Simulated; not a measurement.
Reactions of C$_{4}$H$_{6}$F$_{2}$O, SMILES `FC1COC(F)C1`.

Isolated molecules relaxed with PBE0-D4/def2-TZVP; ΔE leaves out vibrations. CCSD(T)/CBS adds triple-zeta CCSD(T) − MP2 to the extrapolated MP2 energy (def2 sets, frozen cores). This one scheme is used for every species, atoms too. For atomizations the MP2-based limit and the directly extrapolated one differ by several kJ/mol either way, and by 10 to 25 for some Ge, Se and Sn compounds, so smaller differences from it don't rank the levels. No spin–orbit coupling; open shells (•) take unrestricted orbitals. Spin–orbit coupling would lower the free atoms: a little for C, F, O.

| reaction | MP2/CBS(def2) (kcal/mol) | CCSD(T)/CBS(def2) (kcal/mol) |
| --- | --- | --- |
| `F[C@@H]1CO[C@@H](F)C1` → `FC1(F)CCOC1` | 2.3 | 2.1 |
| `F[C@@H]1CO[C@@H](F)C1` → 4 C• + 2 F• + 6 H• + O• | 1324.9 | 1290.6 |
| `F[C@@H]1CO[C@@H](F)C1` → `F[C@@H]1CCO[C@H]1F` | 0.7 | 0.7 |
| `F[C@@H]1CO[C@@H](F)C1` + H₂ → `FC1CCOC1` + H–F | -15.0 | -13.7 |
| `F[C@@H]1CO[C@@H](F)C1` + H₂ → `FC1CCCO1` + H–F | -25.0 | -23.3 |

Largest T1 diagnostic: 0.012, for `F[C@@H]1CCO[C@H]1F`.

Wall times of runs on species here (2 to 13 atoms): PBE0-D4/def2-TZVP relaxation (7 runs), 0.15 to 71 s each; PBE0-D4/def2-TZVP vibrational analysis (6 runs), 0.15 s to 5.1 min each. They ran on 2 to 4 threads of various AMD EPYC, Arm Neoverse and Intel Xeon processors (where recorded). Some hosts were shared with other jobs. The program was a development build.
